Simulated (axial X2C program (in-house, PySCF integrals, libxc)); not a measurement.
A run on NaHs⁻ without results

A two-component calculation with an axial X2C code built on PySCF integrals.

Input and command:
```json
{"zs": [108, 11], "q": -1, "bas": ["dyall-acv3z", "dyall-acv3z"], "r0": 2.89, "eom": "ee", "thr": -2.0, "nmax": 88}
```
```bash
python soeom.py task.json out
```

Keys: zs atomic numbers; q charge; bas basis sets; r0 starting distance in Å; eom kind of EOM run; thr threshold in hartree for freezing inner shells (an s shell follows its p shell); nmax most natural virtual spinors.

Outcome:

The program refused: none of the low determinants of the reference species is a closed shell, which the EOM method needs.
